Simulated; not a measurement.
Reactions of C2H6SeSi2, SMILES `C=C1[Se][SiH]1[SiH3]`.

Gas-phase electronic energies from the program, PBE0-D4/def2-TZVP geometries. CBS: MP2 limit from def2 TZ/QZ plus the TZ coupled-cluster correction, frozen cores. For Ge, Se outer-core shells are correlated without core-valence functions, which leaves a few kJ/mol of doubt a bond. Scalar relativity is left out up to krypton. Each species was taken in one conformer, which may not be the lowest.

Task: Order these by ΔE at CCSD(T)/CBS, lowest first. (Best estimate.)
A. `C=C1[Se][SiH]1[SiH3]` + `C=C[Si](N)(O)F` → `C=C[Si](N)(F)O[SiH3]` + `C=C1[SiH2][Se]1`
B. `C=C1[Se][SiH]1[SiH3]` + `C[NH][GeH3]` → `C[N]([SiH3])[GeH3]` + `C=C1[SiH2][Se]1`
C. `C=C1[Se][SiH]1[SiH3]` + `BN[SiH2]Cl` → `BN([SiH3])[SiH2]Cl` + `C=C1[SiH2][Se]1`

Result: A (-0.95 eV), B (-0.46 eV), C (-0.31 eV).

Largest T1 diagnostic: 0.013, for `C=C1[Se][SiH]1[SiH3]`.

Wall times of runs on species here: PBE0-D4/def2-TZVP vibrational analysis (6 runs), 60 s to 9.5 min each. They ran on 2 to 4 threads of various AMD EPYC and Arm Neoverse processors (where recorded). Some shared hosts; development build.
